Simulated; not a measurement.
Ba2+, 54 electrons, occupied as [Xe].

Calculated with a radial shooting solver on a logarithmic mesh with Libxc functionals: scalar-relativistic Kohn-Sham, PBE, spin-polarised, spherical densities, finite nucleus; Fermi nuclear charge, rms radius 4.8378 fm.

Energy parts (hartree):
| part | energy |
|---|---|
| total | -8134.6672 |
| kinetic | 8586.8284 |
| electron-nucleus | -19658.0147 |
| Hartree | 3133.7003 |
| exchange-correlation | -197.1811 |

Orbitals (lengths in bohr, moments of r in powers of bohr; r(90%) holds 90 % of the orbital's charge):
| orbital | occ. | eigenvalue (hartree) | <r> | r(90%) | <r^2> | <1/r> |
|---|---|---|---|---|---|---|
| 1s | 2 | -1369.614 | 0.02558 | 0.0461 | 0.0008885 | 60.69 |
| 2s | 2 | -216.8741 | 0.1098 | 0.170 | 0.01421 | 13.96 |
| 2p | 6 | -194.5304 | 0.09619 | 0.157 | 0.01129 | 13.27 |
| 3s | 2 | -46.14265 | 0.2920 | 0.429 | 0.09739 | 5.043 |
| 3p | 6 | -38.97844 | 0.2899 | 0.435 | 0.09745 | 4.784 |
| 3d | 10 | -28.57139 | 0.2666 | 0.417 | 0.08388 | 4.535 |
| 4s | 2 | -9.42180 | 0.6739 | 0.968 | 0.5123 | 2.083 |
| 4p | 6 | -7.11072 | 0.7155 | 1.04 | 0.5820 | 1.919 |
| 4d | 10 | -3.75435 | 0.8001 | 1.21 | 0.7437 | 1.655 |
| 4f | 0 | -0.38042 | 1.491 | 2.73 | 3.094 | 0.9565 |
| 5s | 2 | -1.68969 | 1.632 | 2.35 | 2.991 | 0.8065 |
| 5p | 6 | -1.13583 | 1.894 | 2.76 | 4.056 | 0.6859 |
| 5d | 0 | -0.47440 | 2.801 | 4.23 | 9.037 | 0.4559 |
| 6s | 0 | -0.45352 | 3.912 | 5.55 | 17.05 | 0.3255 |

The highest occupied level is 5p at -30.908 eV. The density falls to 0.001 e/bohr^3 at r = 3.74 bohr. For comparison, the ionisation energy in NIST's Atomic Spectra Database is 35.844 eV (measured). In exact Kohn-Sham theory the highest level is minus the ionisation energy, but local and semilocal functionals leave it too shallow, through self-interaction and a potential that decays too fast; potentials with the right tail come closer.

Cost: the calculation behind this took 0.24 s of wall time on one thread (processor not recorded).
